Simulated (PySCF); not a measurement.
## Am⁺: ionisation energy

Am⁺ [Rn] 5f7 7s1 (9S) → Am²⁺ [Rn] 5f7 (8S), as a difference of total energies. Computed with PySCF 2.14 in ANO-RCC-VTZP, with the spin-free X2C one-electron Hamiltonian (Gaussian nucleus). Correlated levels: valence: [Xe] 4f14 5d10 frozen; valence and next inner shell: [Kr] 4d10 4f14 frozen. The calculations carry no spin-orbit coupling.

| method | ionisation energy (eV) |
| --- | --- |
| UHF | 10.868 |
| LDA | 12.414 |
| PBE | 12.184 |
| PBE0 | 11.911 |
| r2SCAN | 11.888 |
| MP2 (valence) | 11.901 |
| SCS-MP2 (valence) | 11.541 |
| MP2 (valence and next inner shell) | 12.005 |
| SCS-MP2 (valence and next inner shell) | 11.643 |

Q: How much does correlation contribute at MP2 (valence and next inner shell)?

A: 12.005 − (10.868) = 1.137 eV, measured against UHF.

Errors of the correlated levels include the incompleteness of this basis and the frozen core.

For comparison: 11.7 ± 0.4 eV (semi-empirical (NIST evaluation); NIST Atomic Spectra Database, ionization energies).
